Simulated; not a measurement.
The numbers below are computed, except where a source is named.
Ca VII, configuration [Ne] 3s2 3p2.

Level of theory: scalar-relativistic Kohn-Sham, r2SCAN, spin-polarised, spherical densities, finite nucleus; open shells are filled with parallel spins first; meta-GGA in the generalised Kohn-Sham scheme; Fermi nuclear charge, rms radius 3.4776 fm (a radial shooting solver on a logarithmic mesh with Libxc functionals).

Energy parts (hartree):
| part | energy |
|---|---|
| total | -668.43194 |
| kinetic | 673.23449 |
| electron-nucleus | -1533.40217 |
| Hartree | 224.92795 |
| exchange-correlation | -33.19221 |

Orbitals (lengths in bohr, moments of r in powers of bohr; <r^-3> diverges for s and p1/2; r(max) is where P^2 peaks):
orbital  occ.  eigenvalue (hartree)     <r^2>   r(max)  <r^-3>
1s up       1             -149.9471  0.007945  0.05029       -
1s down     1             -149.9056  0.007941  0.05029       -
2s up       1             -19.40188    0.1547   0.2986       -
2s down     1             -19.37934    0.1544   0.2989       -
2p up       3             -16.42217    0.1306   0.2457   189.6
2p down     3             -16.37654    0.1304   0.2461   189.2
3s up       1              -5.15276     1.242   0.9430       -
3s down     1              -4.93036     1.262   0.9437       -
3p up       2              -4.34324     1.346   0.9657   27.35
3p down     0              -4.13196     1.371   0.9660   26.96
3d up       0              -3.14347     1.449   0.9298   2.680
3d down     0              -2.95973     1.459   0.9182   2.725
4s up       0              -2.01704     5.767    2.161       -

The highest occupied level is 3p up at -118.19 eV. The spin density at the nucleus is 0.236 e/bohr^3 (1s -1.028, 2s 0.601, 3s 0.662). For comparison, the ionisation energy in NIST's Atomic Spectra Database is 127.2 eV (semi-empirical). In exact Kohn-Sham theory the highest level is minus the ionisation energy, but local and semilocal functionals leave it too shallow, through self-interaction and a potential that decays too fast; potentials with the right tail come closer. The electron density at the nucleus is 6203 e/bohr^3 (large components only). The density falls to 0.001 e/bohr^3 at r = 2.37 bohr.

The run behind this took 0.12 s (wall time) on one thread (processor not recorded).
